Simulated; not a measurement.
Species: Cf V. Configuration: [Rn] 5f8.

All-electron calculation, scalar-relativistic Kohn-Sham, PBE, spin-polarised, spherical densities, finite nucleus; open shells are filled with parallel spins first (spin-orbit coupling, left out, can overturn this in heavy ions); Fermi nuclear charge, rms radius 5.84 fm (estimated from 0.836 A^(1/3) + 0.57 fm). Program: a radial shooting solver on a logarithmic mesh with Libxc functionals.

Energy parts (hartree):
total: -32910.0306
kinetic: 39781.7671
electron-nucleus: -84142.6559
Hartree: 11979.2835
exchange-correlation: -528.4253

Orbitals (lengths in bohr, moments of r in powers of bohr; r(max) is where P^2 peaks; r(90%) holds 90 % of the orbital's charge):
orbital  occ.  eigenvalue (hartree)  r(90%)    r(max)
1s down     1             -4980.748  0.0231  0.007212
1s up       1             -4980.748  0.0231  0.007212
2s up       1             -956.0322  0.0815   0.04370
2s down     1             -956.0312  0.0815   0.04370
2p up       3             -775.9702  0.0809   0.03806
2p down     3             -775.9692  0.0809   0.03806
3s up       1             -247.5202   0.198    0.1242
3s down     1             -247.4888   0.198    0.1242
3p up       3             -198.2538   0.210    0.1286
3p down     3             -198.2205   0.210    0.1286
3d up       5             -159.5173   0.198    0.1055
3d down     5             -159.4911   0.198    0.1055
4s up       1             -66.60723   0.413    0.2757
4s down     1             -66.58747   0.413    0.2757
4p up       3             -50.54840   0.453    0.2978
4p down     3             -50.53215   0.453    0.2978
4d up       5             -35.80168   0.479    0.3003
4d down     5             -35.78342   0.479    0.3003
4f up       7             -20.70573   0.485    0.2576
4f down     7             -20.67604   0.485    0.2577
5s up       1             -16.54281   0.831    0.5639
5s down     1             -16.44686   0.828    0.5631
5p up       3             -11.43550   0.946    0.6299
5p down     3             -11.31234   0.944    0.6286
5d up       5              -6.43864    1.12    0.7035
5d down     5              -6.29467    1.11    0.7014
6s up       1              -3.72369    1.79     1.172
6s down     1              -3.59904    1.81     1.177
6p up       3              -2.44399    2.20     1.398
6p down     3              -2.35489    2.24     1.412
5f up       7              -1.85719    1.67    0.8570
5f down     1              -1.71604    1.72    0.8558

The highest occupied level is 5f down at -46.696 eV. The density falls to 0.001 e/bohr^3 at r = 3.22 bohr. For comparison, the ionisation energy in NIST's Atomic Spectra Database is 52 eV (theoretical). In exact Kohn-Sham theory the highest level is minus the ionisation energy, but local and semilocal functionals leave it too shallow, through self-interaction and a potential that decays too fast; potentials with the right tail come closer. Summed over all electrons, <r^2> = 45.33 bohr^2, which gives a Langevin (diamagnetic) susceptibility term of -35.9 x 10^-6 cm^3/mol. The spin density at the nucleus is -19.65 e/bohr^3 (1s 0.07, 2s -3.76, 3s -27.89, 4s 26.45, 5s -96.61, 6s 82.09). Spin moment in Bohr magnetons: 6. The electron density at the nucleus is 1.149e+07 e/bohr^3 (large components only).

The run behind this took 0.35 s (wall time) on one thread (processor not recorded).
